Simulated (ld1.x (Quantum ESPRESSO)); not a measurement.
**Plane-wave convergence, TM potential for arsenic**

arsenic (As), norm-conserving Troullier–Martins (Kleinman–Bylander form), made with ld1.x (Quantum ESPRESSO) 7.5 (LDA (PZ), scalar-relativistic). Core [Ne], reference 3s2 3p6 3d10 4s2 4p1 (charge +2). Waves: 3p (bound): rc 0.90 bohr; 3d (bound): rc 0.90 bohr; 3s (bound): rc 0.70 bohr. Local part: the s channel. Core correction: Bessel-smoothed model core, default radius (core density twice the valence density).

Occupied shells without a wave of their own: 4p, 4s. They enter only through the test configuration that unscreens the potential, and ld1.x also counts them in the model core charge.

The pseudo-atom Hamiltonian at the reference potential is diagonalised in spherical Bessel functions j_l(qr) that vanish at 20 bohr, with q² up to the cutoff. All-electron valence levels (Ry): 3p -11.3805, 4p -1.6873, 3d -4.5752, 3s -15.5032, 4s -2.4826.

**Question.** How do the lowest levels (Ry) of each channel move with the cutoff, and are there ghosts?

**Answer.**

```json
{"cutoff (Ry)": "8", "p #1": "-3.5859", "p #2": "-0.8536", "d #1": "-0.8902", "s #1": "-11.2665", "s #2": "-1.7558", "s #3": "-0.6019", "f #1": "-0.2941", "Σ f·Δε (mRy)": "94450.9"}
{"cutoff (Ry)": "15", "p #1": "-5.7123", "p #2": "-1.1063", "d #1": "-1.0208", "s #1": "-13.5807", "s #2": "-2.1417", "s #3": "-0.6979", "f #1": "-0.2949", "Σ f·Δε (mRy)": "74733.7"}
{"cutoff (Ry)": "25", "p #1": "-7.8692", "p #2": "-1.3196", "d #1": "-1.1864", "s #1": "-14.4315", "s #2": "-2.3698", "s #3": "-0.7544", "f #1": "-0.2950", "Σ f·Δε (mRy)": "57765.4"}
{"cutoff (Ry)": "35", "p #1": "-9.3735", "p #2": "-1.4642", "d #1": "-1.3597", "s #1": "-14.4803", "s #2": "-2.4111", "s #3": "-0.7657", "f #1": "-0.2951", "Σ f·Δε (mRy)": "46681.8"}
{"cutoff (Ry)": "50", "p #1": "-10.5234", "p #2": "-1.5829", "d #1": "-1.6652", "s #1": "-14.6265", "s #2": "-2.4164", "s #3": "-0.7667", "f #1": "-0.2951", "Σ f·Δε (mRy)": "36305.2"}
{"cutoff (Ry)": "70", "p #1": "-11.1425", "p #2": "-1.6576", "d #1": "-2.0963", "s #1": "-14.9885", "s #2": "-2.4476", "s #3": "-0.7731", "f #1": "-0.2951", "Σ f·Δε (mRy)": "27418.8"}
{"cutoff (Ry)": "100", "p #1": "-11.3613", "p #2": "-1.6919", "d #1": "-2.8514", "s #1": "-15.3476", "s #2": "-2.4920", "s #3": "-0.7827", "f #1": "-0.2951", "Σ f·Δε (mRy)": "17713.6"}
{"cutoff (Ry)": "140", "p #1": "-11.3794", "p #2": "-1.6966", "d #1": "-3.8564", "s #1": "-15.4604", "s #2": "-2.5124", "s #3": "-0.7873", "f #1": "-0.2951", "Σ f·Δε (mRy)": "7284.4"}
{"cutoff (Ry)": "180", "p #1": "-11.3796", "p #2": "-1.6967", "d #1": "-4.3742", "s #1": "-15.4636", "s #2": "-2.5137", "s #3": "-0.7877", "f #1": "-0.2951", "Σ f·Δε (mRy)": "2095.2"}
{"cutoff (Ry)": "260", "p #1": "-11.3805", "p #2": "-1.6971", "d #1": "-4.5703", "s #1": "-15.4916", "s #2": "-2.5155", "s #3": "-0.7881", "f #1": "-0.2951", "Σ f·Δε (mRy)": "69.4"}
{"cutoff (Ry)": "400", "p #1": "-11.3805", "p #2": "-1.6972", "d #1": "-4.5748", "s #1": "-15.5020", "s #2": "-2.5170", "s #3": "-0.7884", "f #1": "-0.2951", "Σ f·Δε (mRy)": "0.0"}
```

Result: no extra level below or beside the all-electron valence levels (p, d, s, f tested); 10 mRy is reached at 300 Ry and 1 mRy at over 300 Ry.

The potential misses its own reference levels by up to 0.5 eV. ld1.x takes every shell without a wave as core, so the model core holds the 4p, 4s electrons as well and exchange and correlation see them twice. This cancels in the reference configuration, but the file is broken for other ones, and its errors say nothing about a proper core correction. 1 of 9 tests not solved or not reliable.

Time and hardware: the run behind this took 1.6 s on one thread (processor not recorded).
